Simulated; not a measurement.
Born–Oppenheimer molecular dynamics of CH₃BFNOS (9 atoms, charge 0, multiplicity 1). It starts from a relaxed structure.

The calculation used UHF/STO-3G.

```
ensemble                      : NVE (velocity Verlet)
time step                     : 0.5 fs
steps asked                   : 168
starting velocities drawn for : 1500 K
masses                        : H 2.014 u
seed                          : 866041
```

Frames 5 fs apart, positions in Å.

Velocities at 20.0 fs (Å/ps):

```
O -5.49 2.13 -2.37
C 8.08 -8.78 -3.30
S 0.62 2.85 0.47
N -7.54 5.42 3.45
B 16.48 5.88 7.78
F -4.10 -7.88 -2.93
H -15.69 4.63 10.67
H -9.99 3.68 -19.20
H 13.88 -13.19 1.45
```

```xyz
9
Properties=species:S:1:pos:R:3 time_fs=20.0 energy_less_start_eV=0.726 T=702
O 1.572 -0.638 0.575
C 0.180 -0.273 0.146
S -0.426 -1.622 -0.927
N -0.623 0.458 1.096
B -0.411 1.133 -0.080
F -0.407 2.272 -0.613
H 2.220 -0.706 -0.222
H -0.917 -0.785 -1.811
H -0.930 0.350 2.106
9
Properties=species:S:1:pos:R:3 time_fs=25.0 energy_less_start_eV=0.448 T=1008
O 1.534 -0.622 0.573
C 0.236 -0.315 0.118
S -0.426 -1.608 -0.924
N -0.657 0.479 1.108
B -0.316 1.135 -0.007
F -0.430 2.247 -0.636
H 2.088 -0.666 -0.205
H -0.960 -0.789 -1.894
H -0.853 0.289 2.057
9
Properties=species:S:1:pos:R:3 time_fs=30.0 energy_less_start_eV=0.736 T=691
O 1.497 -0.605 0.599
C 0.256 -0.310 0.088
S -0.432 -1.597 -0.927
N -0.661 0.457 1.091
B -0.207 1.138 0.072
F -0.455 2.233 -0.664
H 2.006 -0.619 -0.299
H -0.945 -0.862 -1.873
H -0.832 0.243 2.098
9
Properties=species:S:1:pos:R:3 time_fs=35.0 energy_less_start_eV=0.646 T=789
O 1.500 -0.598 0.613
C 0.206 -0.261 0.077
S -0.440 -1.598 -0.926
N -0.640 0.385 1.088
B -0.124 1.213 0.084
F -0.469 2.204 -0.676
H 1.962 -0.595 -0.218
H -0.950 -0.850 -1.895
H -0.833 0.241 2.060
9
Properties=species:S:1:pos:R:3 time_fs=40.0 energy_less_start_eV=1.129 T=258
O 1.495 -0.594 0.629
C 0.171 -0.230 0.088
S -0.450 -1.604 -0.926
N -0.604 0.350 1.059
B -0.107 1.272 0.100
F -0.476 2.185 -0.683
H 2.106 -0.607 -0.212
H -0.959 -0.810 -1.922
H -0.838 0.195 2.061
9
Properties=species:S:1:pos:R:3 time_fs=45.0 energy_less_start_eV=0.633 T=803
O 1.494 -0.590 0.624
C 0.223 -0.257 0.071
S -0.464 -1.604 -0.932
N -0.590 0.394 1.060
B -0.152 1.244 0.142
F -0.480 2.197 -0.695
H 2.151 -0.627 -0.070
H -0.928 -0.837 -1.864
H -0.822 0.102 1.990
9
Properties=species:S:1:pos:R:3 time_fs=50.0 energy_less_start_eV=0.688 T=743
O 1.494 -0.595 0.642
C 0.305 -0.289 0.034
S -0.474 -1.606 -0.932
N -0.585 0.439 1.095
B -0.226 1.209 0.112
F -0.478 2.219 -0.694
H 2.228 -0.638 -0.060
H -0.941 -0.795 -1.893
H -0.860 0.012 1.982
9
Properties=species:S:1:pos:R:3 time_fs=55.0 energy_less_start_eV=0.556 T=889
O 1.535 -0.617 0.673
C 0.324 -0.263 0.010
S -0.484 -1.607 -0.931
N -0.562 0.430 1.132
B -0.295 1.179 0.007
F -0.473 2.242 -0.677
H 2.209 -0.630 -0.027
H -0.943 -0.771 -1.905
H -0.948 0.019 1.989
9
Properties=species:S:1:pos:R:3 time_fs=60.0 energy_less_start_eV=0.618 T=820
O 1.575 -0.639 0.700
C 0.294 -0.222 0.043
S -0.492 -1.601 -0.931
N -0.513 0.406 1.108
B -0.358 1.114 -0.060
F -0.472 2.275 -0.661
H 2.250 -0.623 -0.054
H -0.915 -0.815 -1.860
H -1.048 0.106 1.942
9
Properties=species:S:1:pos:R:3 time_fs=65.0 energy_less_start_eV=0.754 T=669
O 1.594 -0.648 0.692
C 0.291 -0.260 0.112
S -0.492 -1.597 -0.920
N -0.481 0.400 1.053
B -0.409 1.101 -0.091
F -0.475 2.297 -0.641
H 2.260 -0.624 -0.045
H -0.930 -0.783 -1.914
H -1.103 0.193 1.818
9
Properties=species:S:1:pos:R:3 time_fs=70.0 energy_less_start_eV=0.804 T=614
O 1.590 -0.647 0.670
C 0.331 -0.354 0.136
S -0.488 -1.591 -0.907
N -0.504 0.429 1.022
B -0.404 1.133 -0.112
F -0.485 2.306 -0.619
H 2.242 -0.620 -0.067
H -0.904 -0.776 -1.904
H -1.156 0.200 1.769
9
Properties=species:S:1:pos:R:3 time_fs=75.0 energy_less_start_eV=0.647 T=788
O 1.591 -0.652 0.655
C 0.334 -0.383 0.102
S -0.484 -1.595 -0.893
N -0.562 0.458 1.014
B -0.318 1.126 -0.111
F -0.502 2.320 -0.605
H 2.219 -0.609 -0.133
H -0.830 -0.777 -1.829
H -1.192 0.166 1.778
```

Of the whole run (84 fs, mean temperature of the second half 751 K): The conserved energy stayed within 0.53 meV per atom of its start (net change 0.42 meV per atom), so the integration is sound. The temperature averaged 0.50 of the 1500 K drawn at the start: a run that starts near a minimum puts about half its kinetic energy into the potential. A run of 0.084 ps of so small a system gives no equilibrium averages. Limits of this set-up: minimal basis.

Run time: 8.9 min on 1 CPU thread of a shared host.
